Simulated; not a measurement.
Gas-phase electronic energies from the program, PBE0-D4/def2-TZVP geometries. CBS: MP2 limit from def2 TZ/QZ plus the TZ coupled-cluster correction, frozen cores. This one scheme is used for every species. Functionals use def2-TZVPP. Each species was taken in one conformer, which may not be the lowest.

Reaction (silylene formation by 1,1-elimination): `O[SiH2]/C=C\[SiH2]O` → `C=C[SiH2]O` + `O[SiH]`

| level | ΔE (kJ/mol) |
| --- | --- |
| ωB97X-V | 200.8 |
| ωB97M-V | 186.7 |
| PBE | 179.2 |
| r2SCAN | 206.6 |
| HF/def2-TZVPP | 171.6 |
| CCSD/def2-TZVPP | 183.5 |
| HF/def2-QZVPP | 170.9 |
| MP2/def2-QZVPP | 207.3 |

(1) What does CCSD(T)/CBS give? (An estimate is asked.)

Largest T1 diagnostic among the species: 0.016.

## Answers

(1) The program gave: +192.8 kJ/mol. The listed levels differ from it by 8.0, -6.1, -13.6, 13.8, -21.2, -9.3, -21.9, 14.5 kJ/mol.

From PBE to PBE0 (25 % exact exchange), in def2-TZVPP and without D4, ΔE moves by +12.8 kJ/mol. The D4 term adds +22.0 kJ/mol with B3LYP and +12.2 kJ/mol with PBE0; it sums over pairs of atoms, weighted by their polarisabilities, and B3LYP, whose exchange is more repulsive, gets the larger term. In def2-TZVPP, CCSD(T) changes the Hartree–Fock value by +16.3 kJ/mol (the triples alone add +4.4 kJ/mol) and MP2 changes it by +33.1 kJ/mol.

B3LYP here is the variant with VWN-RPA as its local correlation; programs differ in this.

CCSD(T)/CBS has its own doubt, a few kJ/mol and more with outer-core shells, so smaller differences from it don't rank the levels.

Wall-clock times of runs on species here (4 to 14 atoms): PBE0-D4/def2-TZVPP single point (3 runs), 0.3 to 51 s each on 2 to 4 threads, plus one NVIDIA H100 GPU for one of the runs; PBE0-D4/def2-TZVP vibrational analysis (2 runs), 6 s to 4 min each on 2 to 4 threads. They ran on AMD EPYC 7R13 or Arm Neoverse V2 (where recorded). Some hosts and some GPUs were shared with other jobs. The program was a development build.
